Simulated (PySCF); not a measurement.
A PySCF script (with the pyscf-properties extension) for the NMR shieldings of `InChI=1S/CH9GeNOSi/c1-3-2-4-5/h3H,2H2,1,5H3`, on a GFN2-xTB geometry:

```python
import basis_set_exchange as bse
import numpy as np
from pyscf import gto, dft
from pyscf.prop import nmr

atoms = """
C     2.436653   -0.412338    0.546977
N     1.044111   -0.457229    0.132748
Ge    0.162303    0.952303   -0.579266
O    -1.471739    0.410988   -0.765836
Si   -2.761646   -0.233298   -0.019053
H     2.621065   -1.179847    1.300946
H     3.139655   -0.560904   -0.279383
H     2.633605    0.562550    0.990006
H     0.812385   -1.355878   -0.270753
H     0.232819    2.072469    0.426371
H     0.498447    1.416114   -1.980910
H    -3.485417   -0.865546   -1.119886
H    -2.349844   -1.208396    0.993493
H    -3.513075    0.858539    0.602382
"""
names = dict.fromkeys(["C", "N", "Ge", "O", "Si", "H"], "pcSseg-1")
basis = {el: gto.basis.parse(bse.get_basis(n, elements=[el], fmt="nwchem")) for el, n in names.items()}
mol = gto.M(atom=atoms, basis=basis, charge=0, verbose=0)
mf = dft.RKS(mol, xc="PBE0")
mf.grids.level = 2
mf.grids.alignment = dft.numint.BLKSIZE   # the property module wants whole blocks of grid points
mf.conv_tol = 1e-9
mf.kernel()

calc = nmr.RKS(mf)   # GIAO
C = mf.mo_coeff
Co = C[:, mf.mo_occ > 0]
resp = mf.gen_response(singlet=True, hermi=2)
def vind(x):   # induced exchange potential for any number of trial vectors
    d = np.einsum("pi,xij,qj->xpq", C, 2 * x.reshape(-1, C.shape[1], Co.shape[1]), Co, optimize=True)
    return np.einsum("xpq,pi,qj->xij", resp(d - d.transpose(0, 2, 1)), C, Co, optimize=True).ravel()
mo1, _ = nmr.rhf.solve_mo1(calc, with_cphf=vind)
sigma = calc.kernel(mo1)
for i, s in enumerate(sigma):   # ppm
    w = np.linalg.eigvalsh((s + s.T) / 2)
    print("%2d %-2s iso %8.1f  s11 %8.1f  s22 %8.1f  s33 %8.1f" % (i, mol.atom_pure_symbol(i), w.mean(), *w))
```

**Question.** What are the results?

**Answer.** 
```
 0 C  iso    155.0  s11    129.4  s22    148.4  s33    187.1
 1 N  iso    244.8  s11    197.2  s22    249.8  s33    287.5
 2 Ge iso   1336.1  s11   1282.8  s22   1307.8  s33   1417.9
 3 O  iso    333.0  s11    255.4  s22    334.7  s33    408.9
 4 Si iso    390.1  s11    345.6  s22    356.8  s33    468.0
 5 H  iso     28.7  s11     23.3  s22     26.5  s33     36.2
 6 H  iso     28.8  s11     23.1  s22     26.7  s33     36.6
 7 H  iso     29.2  s11     24.8  s22     27.2  s33     35.6
 8 H  iso     31.9  s11     21.7  s22     31.9  s33     42.0
 9 H  iso     26.6  s11     20.7  s22     21.3  s33     37.8
10 H  iso     26.2  s11     19.3  s22     21.1  s33     38.0
11 H  iso     26.6  s11     22.9  s22     24.7  s33     32.2
12 H  iso     26.5  s11     22.6  s22     25.7  s33     31.2
13 H  iso     26.6  s11     23.0  s22     24.7  s33     32.1
```

These numbers come from an equivalent density-fitted implementation of the same equations, which agrees with the script to about 0.01 ppm for H and up to a few tenths of a ppm for heavy atoms, so last digits may differ.

Relativistic effects, spin–orbit coupling among them, are left out; they matter for Ge and for the light atoms bonded to it.

Size and cost of the density-fitted run: 161 basis functions, 25 s wall time on 1 thread of an Arm Neoverse V1, shared host; peak memory 0.78 GiB.
